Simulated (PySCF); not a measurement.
# Finite-field polarisability of O⁻ (oxygen, charge -1)

[He] 2s2 2p5, 2P determinant. Calculation: PySCF 2.14, in def2-TZVPPD (6s4p3d1f, 40 functions); the non-relativistic Hamiltonian (point nucleus). Frozen: 1s2. Energy changes in a uniform field (μhartree):

```
axis  F (au)        HF       MP2      CCSD   CCSD(T)
   x  0.0045  -101.345  -123.684  -120.381  -125.856
   x   0.009  -405.530  -495.048  -481.855  -503.816
   y  0.0035  -100.564  -127.541  -125.178  -134.692
   y   0.007  -403.131  -510.510  -501.537  -539.590
```

By symmetry the remaining axis equals y.

Derive α along x at CCSD(T) from the two fields.

With ΔE = −αF²/2 − γF⁴/24, α = −(16 ΔE(F) − ΔE(2F))/(6F²) = 12.43 bohr³.

And the mean polarisability at each level?

The components xx, yy, zz at CCSD(T) are 12.43, 21.98, 21.98, the third axis being equal by symmetry to one of the two computed. Means: HF 14.27, MP2 17.95, CCSD 17.58, CCSD(T) 18.80 bohr³.

The polarisability of an anion needs two sets of diffuse s and p functions; this basis lacks them, so these values show the method and not the converged property.
